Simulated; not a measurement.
Reaction (substitution at a C–C bond): `CC(C)[O][InH2]` + `NBO` → `CNBO` + `CC[O][InH2]`

Gas-phase electronic energies from the program, PBE0-D4/def2-TZVP geometries. CBS: MP2 limit from def2 TZ/QZ plus the TZ coupled-cluster correction, frozen cores. This one scheme is used for every species. Functionals use def2-TZVPP. B3LYP here is the variant with VWN-RPA as its local correlation; programs differ in this. def2 core potentials past Kr. For In outer-core shells are correlated without core-valence functions, which leaves a few kJ/mol of doubt a bond. Each species was taken in one conformer, which may not be the lowest.

| species | B3LYP-D4 energy (Eh) |
| --- | --- |
| `CC(C)[O][InH2]` | -385.25465 |
| `NBO` | -157.41057 |
| `CNBO` | -196.73176 |
| `CC[O][InH2]` | -345.91394 |

Q: Work out ΔE.

A: ΔE = (-196.73176) + (-345.91394) − (-385.25465) − (-157.41057) = 0.01952 Eh = +51.2 kJ/mol. CCSD(T)/CBS gives +57.7 kJ/mol.

Largest T1 diagnostic among the species: 0.016.

In def2-TZVPP, CCSD(T) changes the Hartree–Fock value by +7.2 kJ/mol (the triples alone add +1.1 kJ/mol) and MP2 changes it by +11.1 kJ/mol. From BLYP to BHLYP (50 % exact exchange), in def2-TZVPP and without D4, ΔE moves by +3.4 kJ/mol.

Wall-clock times of runs on species here: PBE0-D4/def2-TZVP vibrational analysis (4 runs), 44 s to 5.3 min each. They ran on 2 threads of AMD EPYC 7R13 or AMD EPYC 9B45 (where recorded), plus one NVIDIA H100 GPU for one of the runs. Some shared hosts and GPUs; development build.
